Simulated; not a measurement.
A set of 12 reactions (redistribution), with CCSD(T)/CBS values in kJ/mol:

| reaction | ΔE |
| --- | --- |
| `BC(C)Br` + `C=C[NH][GeH3]` → `BNC=C` + `C[CH]([GeH3])Br` | -107.1 |
| `N[SiH](Cl)O[SiH3]` + `N[SiH](O)S` → `[SiH3]S` + `N[Si@H](Cl)O[Si@@H](N)O` | -21.1 |
| `[CH3][In]([CH3])[OH]` + `CN([SiH3])[SiH2]F` → `[CH3][In]([OH])[F]` + `C[SiH2]N(C)[SiH3]` | 70.4 |
| `C[SiH](C)[NH][AlH2]` + `CC[SiH2]F` → `C[SiH](C)[SiH2]F` + `CC[NH][AlH2]` | 145.0 |
| `CB([SeH])[SeH]` + `OCO[SiH2]F` → `CB(O)[SeH]` + `F[SiH2]OC[SeH]` | -59.6 |
| `CB([SeH])[SeH]` + `[OH][Al]([F])[Cl]` → `[OH][Al]([F])[SeH]` + `CB(Cl)[SeH]` | 26.0 |
| `N[SiH](Cl)O[SiH3]` + `NC1(F)BO1` → `N[SiH2]O[SiH](N)Cl` + `FC1BO1` | -98.5 |
| `[NH2][Zn][AlH][F]` + `CBCC` → `C[CH2][Zn][NH2]` + `C[BH][AlH][F]` | 99.9 |
| `O[SiH](Cl)O[SiH2]Cl` + `[GeH3][O]C1CO1` → `O[SiH](Cl)[O][GeH3]` + `Cl[SiH2]OC1CO1` | -1.3 |
| `N=[CH][GeH2][CH2]Cl` + `N[SiH](N)F` → `[NH2][GeH2][CH2]Cl` + `N=C[SiH](N)F` | 55.1 |
| `B[S][GaH][SiH3]` + `BS[SiH3]` → `[SiH3][S][GaH][SiH3]` + `BSB` | 3.6 |
| `CO[Si]([SiH3])(Cl)Cl` + `[OH][InH][F]` → `CO[Si](O)(Cl)Cl` + `[F][InH][SiH3]` | -113.6 |

Program: an electronic-structure code. Geometries: PBE0-D4/def2-TZVP. ΔE: electronic, gas phase. CCSD(T)/CBS is the MP2 limit (def2-TZVPP, def2-QZVPP) plus CCSD(T) − MP2 in def2-TZVPP, frozen cores. This one scheme is used for every species. Functionals use def2-TZVPP. B3LYP here is the variant with VWN-RPA as its local correlation; programs differ in this. Elements past krypton have def2 core potentials. For Br, Ga, Ge, In, Se outer-core shells are correlated without core-valence functions, which leaves a few kJ/mol of doubt a bond. Scalar relativity is left out up to krypton. One conformer a species, not always the lowest. Close contacts that the SMILES don't draw, and that count in the energies: Br···B 2.28 Å in `BC(C)Br`.

(1) Give the mean, mean absolute and largest difference (level minus CCSD(T)/CBS, kJ/mol) for: PBE-D4, r2SCAN-D4, B3LYP-D4, ωB97M-V, B2PLYP, PBE, r2SCAN, PBE0, HF/def2-TZVPP, CCSD(T)/def2-TZVPP, HF/def2-QZVPP, MP2/def2-QZVPP, SCS-MP2/def2-QZVPP, CCSD/CBS(def2). (An estimate is asked.)

The largest T1 diagnostic in the set is 0.017, for `[OH][InH][F]` (customary mark 0.02).

CCSD(T)/CBS is a level of theory with its own doubt, and the functionals carry their triple-zeta basis error, so these figures describe this set and don't rank the functionals.

## Answers

(1) The calculation gave: 
```json
{"level": "PBE-D4", "mean": "-0.7", "mean absolute": "7.3", "largest": "-25.4"}
{"level": "r2SCAN-D4", "mean": "0.2", "mean absolute": "4.0", "largest": "8.4"}
{"level": "B3LYP-D4", "mean": "-1.2", "mean absolute": "3.4", "largest": "-8.9"}
{"level": "ωB97M-V", "mean": "-0.3", "mean absolute": "3.7", "largest": "-10.4"}
{"level": "B2PLYP", "mean": "-0.3", "mean absolute": "2.3", "largest": "4.6"}
{"level": "PBE", "mean": "-0.7", "mean absolute": "7.3", "largest": "-26.6"}
{"level": "r2SCAN", "mean": "0.3", "mean absolute": "4.0", "largest": "8.5"}
{"level": "PBE0", "mean": "-0.6", "mean absolute": "5.5", "largest": "-17.1"}
{"level": "HF/def2-TZVPP", "mean": "-1.0", "mean absolute": "6.0", "largest": "-22.0"}
{"level": "CCSD(T)/def2-TZVPP", "mean": "0.3", "mean absolute": "2.0", "largest": "4.3"}
{"level": "HF/def2-QZVPP", "mean": "-0.9", "mean absolute": "6.0", "largest": "-21.7"}
{"level": "MP2/def2-QZVPP", "mean": "1.2", "mean absolute": "2.9", "largest": "10.2"}
{"level": "SCS-MP2/def2-QZVPP", "mean": "0.5", "mean absolute": "2.0", "largest": "6.5"}
{"level": "CCSD/CBS(def2)", "mean": "-0.4", "mean absolute": "1.3", "largest": "-4.9"}
```

Wall-clock times of runs on species here (5 to 16 atoms): PBE-D4/def2-TZVPP single point (46 runs), 1.1 to 15 s each on 2 to 4 threads, plus one NVIDIA H100 GPU for 6 of the runs; B3LYP-D4/def2-TZVPP single point (46 runs), 1.8 to 32 s each on 2 to 4 threads, plus one NVIDIA H100 GPU for 6 of the runs; B97M-V/def2-TZVPP single point (30 runs), 2.7 to 44 s each on 2 to 4 threads, plus one NVIDIA H100 GPU for 2 of the runs; wB97M-V/def2-TZVPP single point (46 runs), 2.7 to 52 s each on 2 to 4 threads, plus one NVIDIA H100 GPU for 6 of the runs; PBE0-D4/def2-TZVP relaxation (46 runs), 5.5 s to 3 min each on 2 to 4 threads, plus one NVIDIA H100 GPU for 11 of the runs; PBE0-D4/def2-TZVP vibrational analysis (29 runs), 28 s to 6.3 min each on 2 to 4 threads, plus one NVIDIA H100 GPU for 4 of the runs. They ran on various AMD EPYC, Arm Neoverse and Intel Xeon processors (where recorded). Some hosts and some GPUs were shared, and the program was a development build.
